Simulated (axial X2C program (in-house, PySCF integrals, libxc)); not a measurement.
Curves of PaCN⁺ from open-shell CI on f3 s0 d(πδ)0

Computed with an in-house all-electron X2C program for linear molecules (integrals from PySCF): two-component X2C with atomic mean-field Coulomb and Gaunt terms, basis Pa dyall-v3z, C dyall-v3z, N dyall-v3z (cores contracted in-house). Orbitals come from Hartree–Fock averaged over the configuration Pa f3 s0 d(πδ)0; CI then distributes these electrons over the f, s, d(πδ) shells of Pa. The speed of light was multiplied by 100, so these are model numbers.

Scan along the Pa–C bond with CN moving as one mass, its bond held at 1.160 Å; masses Pa 231.036 u, C 12.000 u, N 14.003 u. Energies in cm⁻¹ from the lowest point; levels are followed by energy order within each Ω. Lowest level at 2.563 Å: 100% f3.

```tsv
R (Å)	(1)Ω=9/2	(1)Ω=11/2	(1)Ω=13/2	(1)Ω=15/2	(1)Ω=7/2	(1)Ω=5/2	(2)Ω=9/2	(1)Ω=3/2	(2)Ω=5/2
2.384	1319	1338	1350	1358	1689	1689	1691	1691	1827
2.473	313	331	344	352	700	700	701	702	816
2.563	0	18	32	40	394	395	395	397	471
2.666	313	332	346	355	707	708	708	710	751
2.768	1167	1168	1168	1168	1536	1536	1536	1536	1559
2.883	2563	2563	2564	2564	2919	2919	2919	2919	2923
3.024	4702	4703	4703	4703	5011	5026	5011	5037	5038
```

Problem. Fit the curves (1)Ω=9/2, (1)Ω=11/2, (1)Ω=13/2, (1)Ω=15/2, (1)Ω=7/2, (1)Ω=5/2, (2)Ω=9/2, (1)Ω=3/2, (2)Ω=5/2 near their minima.

Solution. From the open-shell CI curves, Te from the lowest:

```json
{"level": "(1)Ω=9/2", "Te (cm⁻¹)": "0", "Re (Å)": "2.565", "ωe (cm⁻¹)": "315.1"}
{"level": "(1)Ω=11/2", "Te (cm⁻¹)": "21", "Re (Å)": "2.565", "ωe (cm⁻¹)": "311.7"}
{"level": "(1)Ω=13/2", "Te (cm⁻¹)": "37", "Re (Å)": "2.565", "ωe (cm⁻¹)": "309.3"}
{"level": "(1)Ω=15/2", "Te (cm⁻¹)": "47", "Re (Å)": "2.565", "ωe (cm⁻¹)": "307.7"}
{"level": "(1)Ω=7/2", "Te (cm⁻¹)": "397", "Re (Å)": "2.565", "ωe (cm⁻¹)": "309.6"}
{"level": "(1)Ω=5/2", "Te (cm⁻¹)": "398", "Re (Å)": "2.565", "ωe (cm⁻¹)": "309.7"}
{"level": "(2)Ω=9/2", "Te (cm⁻¹)": "398", "Re (Å)": "2.565", "ωe (cm⁻¹)": "309.5"}
{"level": "(1)Ω=3/2", "Te (cm⁻¹)": "400", "Re (Å)": "2.565", "ωe (cm⁻¹)": "309.5"}
{"level": "(2)Ω=5/2", "Te (cm⁻¹)": "472", "Re (Å)": "2.570", "ωe (cm⁻¹)": "311.2"}
```

Without dynamic correlation distances can be off by several hundredths of an Å (long for ionic bonds, short for multiple bonds) and the wavenumbers are rough.

The 9 lowest curves are shown; the next is (2)Ω=7/2, from 473 cm⁻¹.

Dynamic correlation is missing, so gaps between terms are too wide and other configurations may lie lower; the lowest level listed is that of this model, not necessarily the ground state. At most 4 roots were kept for each Ω > 0 (twice that for Ω = 0) within 2.2 eV of the lowest, so higher up levels can be missing between those listed; levels with Ω > 0 are doubly degenerate and listed once, Ω = 0 levels singly. States that fill the shells left empty in the average are placed too high. The molecule was held linear; bending was not examined.

Cost: 9 timed runs behind this (inputs of 3 atoms) needed 3 to 69 s of wall time each (median 4.1 s), on one thread of Arm Neoverse V1. The hosts were shared, so the times are rough.
